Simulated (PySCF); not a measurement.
Bonds: Ga1-O2, Ga1-C12, Ga1-C19, Ga1-C26, O2-C3, C3-C4, C3-C5, C12-C13, C19-C20, C26-C27. C4 carries H6, H7, H8; C5 carries H9, H10, H11; C12 carries H14, H15; C13 carries H16, H17, H18; C19 carries H21, H22; C20 carries H23, H24, H25; C26 carries H28, H29; C27 carries H30, H31, H32.

Geometry: PBE0-D3(BJ)/def2-SVP; GIAO absolute shieldings from PySCF 2.14, gas phase, non-relativistic, averaged over equivalent atoms.

At PBE0/pcSseg-1 (pcSseg-2 on Ga) (338 basis functions):
| atoms | σ (ppm) |
| --- | --- |
| Ga1 | 1307.8 |
| O2 | -250.6 |
| C3 | -41.2 |
| C4/C5 | 152.6 |
| C13/C20/C27 | 172.4 |
| C12/C19/C26 | 180.7 |
| H6/H7/H8/H9/H10/H11 | 28.91 |
| H16/H17/H18/H23/H24/H25/H30/H31/H32 | 30.19 |
| H14/H15/H21/H22/H28/H29 | 31.02 |

Question: What do these become at PBE/pcSseg-1 (pcSseg-2 on Ga)?

Answer: 
| atoms | σ at PBE/pcSseg-1 (pcSseg-2 on Ga) | change |
| --- | --- | --- |
| Ga1 | 1230.4 | -77.4 |
| O2 | -254.6 | -4.0 |
| C3 | -41.2 | +0.0 |
| C4/C5 | 147.9 | -4.7 |
| C13/C20/C27 | 167.4 | -5.0 |
| C12/C19/C26 | 173.8 | -6.9 |
| H6/H7/H8/H9/H10/H11 | 28.83 | -0.08 |
| H16/H17/H18/H23/H24/H25/H30/H31/H32 | 30.06 | -0.13 |
| H14/H15/H21/H22/H28/H29 | 30.74 | -0.28 |

The largest change is at Ga1 (Ga bonded to 3 C, O). Cost: 338 basis functions. The order of the carbon signals is the same at both levels.

Relativistic effects, spin–orbit coupling among them, are left out; they matter for Ga and for the light atoms bonded to it.

Wall times with 32 atoms in the input: PBE/pcSseg-1 Ga:pcSseg-2 NMR shielding, 69 s; PBE0/pcSseg-1 Ga:pcSseg-2 NMR shielding, 71 s. They ran on 2 threads of AMD EPYC 9R45. This isn't a like-for-like benchmark. The hosts were shared, so the times are rough.
